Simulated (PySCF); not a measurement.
H$_{2}$Al$_{2}$F$_{4}$, singlet, at a GFN2-xTB geometry (such geometries of metal compounds can be far from the true shape); PySCF with M06L/6-31G.

The PySCF input:
```python
from pyscf import gto, scf, dft

mol = gto.M(
    atom='''
Al    1.26899936    0.00390037    0.00215817
Al   -1.26899936   -0.00390037   -0.00215817
H    -0.00373604    1.21325691    0.00411433
F     2.02790463    0.00134015    1.44625611
F     2.03278201    0.01114068   -1.43935016
H     0.00373604   -1.21325691   -0.00411433
F    -2.03278201   -0.01114068    1.43935016
F    -2.02790463   -0.00134015   -1.44625611
''',
    basis='6-31g',
    verbose=4,
)

mf = dft.RKS(mol)
mf.xc = 'm06l'
mf.grids.level = 0
mf.kernel()
```

Task: Predict the main parts of the log of this PySCF run.

Result: 
```
PySCF version 2.14.0

[INPUT] verbose = 4
[INPUT] num. atoms = 8
[INPUT] num. electrons = 64
[INPUT] charge = 0
[INPUT] spin (= nelec alpha-beta = 2S) = 0
[INPUT] symmetry False subgroup None
[INPUT] Mole.unit = angstrom
[INPUT] Symbol           X                Y                Z      unit          X                Y                Z       unit  Magmom
[INPUT]  1 Al     1.268999360000   0.003900370000   0.002158170000 AA    2.398061242648   0.007370631084   0.004078350230 Bohr   0.0
[INPUT]  2 Al    -1.268999360000  -0.003900370000  -0.002158170000 AA   -2.398061242648  -0.007370631084  -0.004078350230 Bohr   0.0
[INPUT]  3 H     -0.003736040000   1.213256910000   0.004114330000 AA   -0.007060092390   2.292723278636   0.007774956886 Bohr   0.0
[INPUT]  4 F      2.027904630000   0.001340150000   1.446256110000 AA    3.832184357437   0.002532516466   2.733027953879 Bohr   0.0
[INPUT]  5 F      2.032782010000   0.011140680000  -1.439350160000 AA    3.841401269843   0.021052834041  -2.719977599749 Bohr   0.0
[INPUT]  6 H      0.003736040000  -1.213256910000  -0.004114330000 AA    0.007060092390  -2.292723278636  -0.007774956886 Bohr   0.0
[INPUT]  7 F     -2.032782010000  -0.011140680000   1.439350160000 AA   -3.841401269843  -0.021052834041   2.719977599749 Bohr   0.0
[INPUT]  8 F     -2.027904630000  -0.001340150000  -1.446256110000 AA   -3.832184357437  -0.002532516466  -2.733027953879 Bohr   0.0

nuclear repulsion = 353.489236397154
number of shells = 38
number of NR pGTOs = 188
number of NR cGTOs = 66
basis = 6-31g
ecp = {}

******** <class 'pyscf.dft.rks.RKS'> ********
method = RKS
initial guess = minao
damping factor = 0
level_shift factor = 0
DIIS = <class 'pyscf.scf.diis.CDIIS'>
diis_start_cycle = 1
diis_space = 8
diis_damp = 0
SCF conv_tol = 1e-09
SCF conv_tol_grad = None
SCF max_cycles = 50
direct_scf = True
direct_scf_tol = 1e-13
XC library pyscf.dft.libxc version 7.1.2
    S. Lehtola, C. Steigemann, M. J. T. Oliveira, and M. A. L. Marques,  SoftwareX 7, 1–5 (2018)
XC functionals = m06l
    Y. Zhao and D. G. Truhlar,  J. Chem. Phys. 125, 194101 (2006)
    Y. Zhao and D. G. Truhlar,  J. Chem. Phys. 125, 194101 (2006)
    Y. Zhao and D. G. Truhlar,  Theor. Chem. Acc. 120, 215 (2008)
radial grids:
    Treutler-Ahlrichs [JCP 102, 346 (1995); DOI:10.1063/1.469408] (M4) radial grids

becke partition: Becke, JCP 88, 2547 (1988); DOI:10.1063/1.454033
pruning grids: <function nwchem_prune>
grids dens level: 0
symmetrized grids: False
atomic radii adjust function: <function treutler_atomic_radii_adjust>
small_rho_cutoff = 0
Set gradient conv threshold to 3.16228e-05
Initial guess from minao.
tot grids = 8832
init E= -885.875577181098
  HOMO = -0.348526822708988  LUMO = -0.0892096069701491  gap/eV = 7.05638
cycle= 1 E= -885.322565390269  delta_E= 0.553  |g|= 1.25  |ddm|= 2.54
  HOMO = -0.215268106245858  LUMO = -0.0772190893325755  gap/eV = 3.75651
cycle= 2 E= -884.328381756942  delta_E= 0.994  |g|= 2.69  |ddm|= 3.74
  HOMO = -0.345455804624669  LUMO = -0.0906298635843596  gap/eV = 6.93417
cycle= 3 E= -885.61407174907  delta_E= -1.29  |g|= 0.0535  |ddm|= 2.72
  HOMO = -0.352540127519216  LUMO = -0.0957925200535101  gap/eV = 6.98646
cycle= 4 E= -885.615241015797  delta_E= -0.00117  |g|= 0.0314  |ddm|= 0.159
  HOMO = -0.349511890213456  LUMO = -0.0938228004971691  gap/eV = 6.95765
cycle= 5 E= -885.615457538584  delta_E= -0.000217  |g|= 0.0032  |ddm|= 0.0346
  HOMO = -0.34972754562446  LUMO = -0.0936873592059693  gap/eV = 6.96721
cycle= 6 E= -885.615460151299  delta_E= -2.61e-06  |g|= 0.000492  |ddm|= 0.0041
  HOMO = -0.349737223711611  LUMO = -0.0937303323851759  gap/eV = 6.96630
cycle= 7 E= -885.615460201676  delta_E= -5.04e-08  |g|= 0.000351  |ddm|= 0.000956
  HOMO = -0.349733270367266  LUMO = -0.0937288907518903  gap/eV = 6.96623
cycle= 8 E= -885.615460221987  delta_E= -2.03e-08  |g|= 5.74e-05  |ddm|= 0.000322
  HOMO = -0.34972706981978  LUMO = -0.0937209273942003  gap/eV = 6.96628
cycle= 9 E= -885.615460222678  delta_E= -6.91e-10  |g|= 5.82e-06  |ddm|= 7.49e-05
  HOMO = -0.34972698976636  LUMO = -0.0937209380765498  gap/eV = 6.96628
Extra cycle  E= -885.615460222671  delta_E= 7.73e-12  |g|= 9.15e-06  |ddm|= 1.17e-05
converged SCF energy = -885.615460222671
```
